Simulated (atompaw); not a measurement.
# Building the PAW (atompaw) potential for gold (LDA (PW92), non-relativistic).

* Element: gold (Au)
* Generator: atompaw 4.2.0.5
* Type: PAW
* Functional: LDA (PW92)
* Relativity: non-relativistic
* Frozen core: [Xe]
* Valence charge: 25
* Reference configuration: 4f14 5d10 6s1 6p0
* Partial waves: 6s (bound): rc 2.15 bohr; 6s channel at 1.05 Ry: rc 2.15 bohr; 6p (bound, empty): rc 3.00 bohr; 6p channel at 0.75 Ry: rc 3.00 bohr; 5d (bound): rc 1.40 bohr; 5d channel at 0.55 Ry: rc 1.40 bohr; 4f (bound): rc 0.55 bohr; 4f channel at -5.8 Ry: rc 0.55 bohr
* Local potential: troulliermartins scheme with l = 4 at 0 Ry, radius 2.30 bohr
* Core correction: smooth core density matched at 2.00 bohr
* Augmentation charge: sinc compensation charge, radius 2.65 bohr; PAW radius 3.00 bohr; waves and projectors: custom polynom2 7 10 vanderbiltortho

All-electron outer shells of the reference configuration (LDA (PW92), non-relativistic, ld1.x):

```csv
shell,level (eV),outermost node (bohr),outermost maximum (bohr)
4f,-94.88,–,0.37
5s,-84.73,0.53,0.93
5p,-54.49,0.54,0.99
5d,-8.29,0.56,1.20
6s,-4.42,1.24,2.67
6p,-0.94,1.38,3.78
```

(1) Does this generation succeed?

## Answers

(1) No. atompaw 4.2.0.5 stopped with "atompaw: The overlap operator has at least one negative eigenvalue!": the overlap operator built from these waves and projectors is not positive definite.

Timing: the atompaw run behind this lasted 0.61 s of wall time on one thread (processor not recorded).
